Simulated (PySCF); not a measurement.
Predicted microwave data (PBE0/pcSseg-1 in PySCF (dipole) on a GFN2-xTB geometry, gas phase) for one isomer of C6H15OP:

```
Rotational constants : A = 2258, B = 1139, C = 925.4 MHz
Dipole components    : |μa| = 1.47 D, |μb| = 0.51 D, |μc| = 0.45 D
Inertial defect      : -121.59 u·Å²
κ                    : -0.68
```

Question: Which candidate fits, each taken in the one conformer that was computed?
A. `[CH3:1][CH2:2][CH2:3][PH:4][CH2:5][CH2:6][CH2:7][OH:8]` with C1–C2–C3–P4 -176°, C2–C3–P4–C5 -77°, C3–P4–C5–C6 -151°, P4–C5–C6–C7 -54°, C5–C6–C7–O8 61°
B. `[CH3:1][CH2:2][P@H:3](=[O:4])[CH2:5][CH:6]([CH3:7])[CH3:8]` with C1–C2–P3–O4 -178°, C2–P3–C5–C6 169°, P3–C5–C6–C7 62°
C. `[CH2:1]=[P:2]([CH3:3])([CH3:4])[CH2:5][CH2:6][O:7][CH3:8]` with C1–P2–C5–C6 38°, P2–C5–C6–O7 64°, C5–C6–O7–C8 -166°
D. `[CH3:1][O:2][CH2:3][P:4]([CH3:5])[CH:6]([CH3:7])[CH3:8]` with C1–O2–C3–P4 -178°, O2–C3–P4–C5 54°, C3–P4–C6–C7 172°
E. `[CH3:1][CH2:2][P:3](=[O:4])([CH2:5][CH3:6])[CH2:7][CH3:8]` with C1–C2–P3–O4 -56°, C2–P3–C5–C6 -177°, C2–P3–C7–C8 56°
F. `[CH3:1][CH2:2][C:3]([CH3:4])([CH3:5])[P@@H:6]([CH3:7])=[O:8]` with C1–C2–C3–C4 -174°, C2–C3–P6–C7 -172°

Answer: D. It is COCP(C)C(C)C, an asymmetric top, point group C1. The candidates at the same level (rigid rotor, commonest isotopes):

```tsv
SMILES	A (MHz)	B (MHz)	C (MHz)	μa (D)	μb (D)	μc (D)	Δ (u·Å²)	point group	rotor
C=P(C)(C)CCOC	2764	1027	985.3	0.57	1.39	1.57	-161.96	C1	near-prolate asymmetric top
CCC(C)(C)[P@@H](C)=O	2096	1448	1178	0.82	3.26	1.84	-161.22	C1	asymmetric top
COCP(C)C(C)C	2258	1139	925.4	1.47	0.51	0.45	-121.59	C1	asymmetric top
CCCPCCCO	4217	684.4	637.0	1.01	1.82	1.44	-64.87	C1	near-prolate asymmetric top
CCP(=O)(CC)CC	2011	1347	1062	0.11	2.86	2.76	-150.86	near Cs	asymmetric top
CC[P@H](=O)CC(C)C	2662	952.2	816.5	0.45	3.68	1.12	-101.63	C1	asymmetric top
```

`C=P(C)(C)CCOC` has A 22 % too high; `CC[P@H](=O)CC(C)C` has A 18 % too high; `CCC(C)(C)[P@@H](C)=O` has C 27 % too high; `CCP(=O)(CC)CC` has B 18 % too high; `CCCPCCCO` has A 87 % too high. No structure here is proved a minimum.

Time and hardware: 6 timed runs behind this (PBE0/pcSseg-1 NMR shielding; inputs of 23 atoms) took 39 s to 2.6 min of wall time each (median 89 s), on one thread of Arm Neoverse V2 or Intel Xeon Platinum 8259CL (where recorded). Some hosts were shared with other jobs, which can slow a run.
